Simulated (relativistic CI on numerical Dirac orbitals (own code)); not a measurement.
Electric-dipole lines of Fl86+

Computed by Dirac-Coulomb-Breit CI, KLI orbitals optimised for each configuration, model QED, unscaled Slater integrals (own radial code, finite nucleus).

Configuration list (outside the closed core [Ne] 3s2): 3p6.3d10, 3p6.3d9.4s, 3p6.3d9.4p, 3p6.3d9.4d, 3p5.3d10.4s, 3p6.3d8.4s2, 3p6.3d9.4f, 3p6.3d8.4s.4p, 3p5.3d10.4p, 3p6.3d8.4s.4d, 3p6.3d9.5s, 3p6.3d8.4p2, 3p5.3d9.4s2, 3p5.3d10.4d, 3p6.3d9.5p, 3p6.3d8.4p.4d. Levels of other configurations are missing.

```
λ vac (Å)                     Lower                      Upper   A (s⁻¹)  log gf  S velocity/length
   1.7552         3p6.3d10 1S_0 [1]     3p5.3d10.4d 1P°_1 [69]  9.54e+14    0.12               0.98
   1.8553         3p6.3d10 1S_0 [1]      3p6.3d9.4f 1P°_1 [59]  2.71e+15    0.62               0.97
   1.9865         3p6.3d10 1S_0 [1]      3p6.3d9.4f 1P°_1 [47]  2.47e+15    0.64               0.97
   2.3320       3p6.3d9.4s 3D_3 [2]    3p5.3d9.4s2 3D°_3 [136]  1.37e+14   -0.11               0.96
   2.3495       3p6.3d9.4s 3D_3 [2]    3p5.3d9.4s2 3F°_4 [134]  2.04e+14    0.18               0.97
   2.3535         3p6.3d10 1S_0 [1]     3p5.3d10.4s 1P°_1 [11]  3.15e+14   -0.11               0.96
   3.3086       3p6.3d9.4s 3D_2 [7]     3p5.3d10.4s 3P°_1 [88]  2.64e+14    0.11               1.00
   3.3100      3p6.3d9.4p 3F°_2 [8]      3p5.3d10.4p 3D_1 [99]  2.67e+14    0.12               1.00
   5.6454     3p6.3d9.4p 3F°_4 [12]       3p6.3d9.5s 3D_3 [72]  6.88e+13    0.36               1.00
   8.8456  3p6.3d8.4s.4p 3G°_5 [90]   3p6.3d8.4s.4d 3H_6 [187]  5.30e+13    0.91               1.03
   8.8643      3p6.3d9.4p 3P°_2 [4]       3p6.3d9.4d 3F_3 [21]  1.68e+13    0.14               1.02
   8.8728      3p6.3d9.4p 3F°_3 [5]       3p6.3d9.4d 3F_3 [21]  2.14e+13    0.25               1.00
   8.8735      3p6.3d9.4p 3P°_2 [4]       3p6.3d9.4d 3D_2 [20]  3.08e+13    0.26               1.00
   8.9074     3p5.3d10.4p 3D_2 [17]     3p5.3d10.4d 3F°_3 [65]  3.70e+13    0.49               1.01
   8.9127      3p6.3d9.4p 3P°_2 [4]       3p6.3d9.4d 3P_1 [19]  4.57e+13    0.21               0.98
   8.9163      3p6.3d9.4p 3F°_2 [8]       3p6.3d9.4d 3G_3 [38]  3.77e+13    0.50               1.03
   8.9235      3p6.3d9.4p 3F°_3 [5]       3p6.3d9.4d 3G_4 [18]  3.75e+13    0.60               1.03
   9.3526     3p6.3d8.4s2 3F_4 [78]  3p6.3d8.4s.4p 3G°_5 [154]  4.58e+13    0.82               1.01
   9.3785       3p6.3d9.4s 3D_3 [2]      3p6.3d9.4p 3D°_3 [14]  1.89e+13    0.24               0.99
   9.3908       3p6.3d9.4s 3D_1 [6]      3p6.3d9.4p 3D°_2 [30]  1.69e+13    0.05               1.00
   9.3936       3p6.3d9.4s 3D_3 [2]      3p6.3d9.4p 1D°_2 [13]  1.12e+13   -0.13               0.96
   9.3962       3p6.3d9.4s 1D_2 [3]      3p6.3d9.4p 1P°_1 [15]  4.22e+13    0.22               0.97
   9.4053       3p6.3d9.4s 3D_2 [7]      3p6.3d9.4p 3D°_2 [30]  1.70e+13    0.05               0.98
   9.4084       3p6.3d9.4s 1D_2 [3]      3p6.3d9.4p 3D°_3 [14]  1.49e+13    0.14               1.00
   9.4209    3p5.3d10.4s 3P°_2 [10]      3p5.3d10.4p 3D_3 [52]  3.18e+13    0.47               1.00
   9.4236       3p6.3d9.4s 1D_2 [3]      3p6.3d9.4p 1D°_2 [13]  2.72e+13    0.26               0.98
   9.4286       3p6.3d9.4s 3D_1 [6]      3p6.3d9.4p 3P°_1 [29]  2.81e+13    0.05               0.98
   9.4445       3p6.3d9.4s 3D_2 [7]      3p6.3d9.4p 3F°_3 [28]  3.33e+13    0.49               1.01
   9.4484       3p6.3d9.4s 3D_3 [2]      3p6.3d9.4p 3F°_4 [12]  3.32e+13    0.60               1.01
   25.849     3p6.3d9.4p 3F°_4 [12]       3p6.3d9.4d 3G_5 [23]  2.21e+12    0.39               1.07
```

Terms are leading LS components. Brackets give the number of a level in order of energy, since labels repeat. The list gives strong lines, with weight on those to low levels, among the lowest 200 of 839 levels, so that lines to higher ones, which can be the strongest, are missing. Levels whose partners in the same complex of configurations lie outside the list can be far off, and so can their lines. Rates are taken at the computed energies, electric ones in the length gauge. A velocity-to-length ratio far from 1 marks an uncertain rate.

At this charge energies of transitions that change n are usually good to better than 1 %, and those within a shell (Δn = 0) to a few per cent.

LS names give the leading component of a level, which can be under half, so a name can repeat, a term be missing and a line seem to break the LS rules.

The run behind this took 1.2 s (wall time) on one thread (processor not recorded).
